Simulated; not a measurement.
GeH2Me(OiPr) (C4H12GeO). Charge 0, multiplicity 1. Geometry PBE0-D4/def2-SVP, basis def2-TZVP.

| run | HOMO (eV) | LUMO (eV) |
| --- | --- | --- |
| A | -7.49 | 0.76 |
| B | -6.29 | 0.29 |
| C | -5.98 | -0.10 |
| D | -6.11 | -0.39 |
| E | -9.87 | 2.39 |
| F | -6.86 | 0.58 |

**Question.** The runs used LDA (SPW92), PBE, PBE0, r2SCAN, r2SCANh, ωB97M-V. Estimate which is which.

**Answer.** A PBE0 (25 % exact exchange); B r2SCAN (0 % exact exchange); C PBE (0 % exact exchange); D LDA (SPW92) (0 % exact exchange); E ωB97M-V (range-separated); F r2SCANh (10 % exact exchange). Exact exchange lowers occupied and raises empty levels; among semilocal functionals meta-GGAs tend to open the gap a little, and such runs are hard to tell apart. The gap grows from 5.72 eV (LDA (SPW92)) to 12.26 eV (ωB97M-V).

Time and hardware: 6 timed runs behind this (inputs of 18 atoms) took 2.2 to 16 s of wall time each (median 7.3 s), on 4 threads of Arm Neoverse V1. The hosts were shared, so the times are rough. The program was a development build.
